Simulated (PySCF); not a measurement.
Input for PySCF:
```python
from pyscf import gto, scf, dft

mol = gto.Mole()
mol.atom = '''
    N     0.02634660   -0.00099173    0.29394606
    O     0.01046225    1.10203615   -0.12685565
    O    -0.03351552   -1.10116839   -0.13034716
'''
mol.basis = 'def2-svp'
mol.spin = 1
mol.verbose = 4
mol.build()

mf = dft.UKS(mol)
mf.xc = 'tpss'
mf.kernel()
mf.analyze()
```

### Question
What does this run give for the dipole moment, number of basis functions, HOMO energy, total energy, <S^2>, nuclear repulsion energy?

### Answer

dipole moment: 0.19 D
number of basis functions: 42
HOMO energy: -5.90 eV
total energy: -204.959053 Ha
<S^2>: 0.752
nuclear repulsion energy: 65.5670 Eh

These values belong to the state on which the SCF converged, which isn't shown to be the lowest.
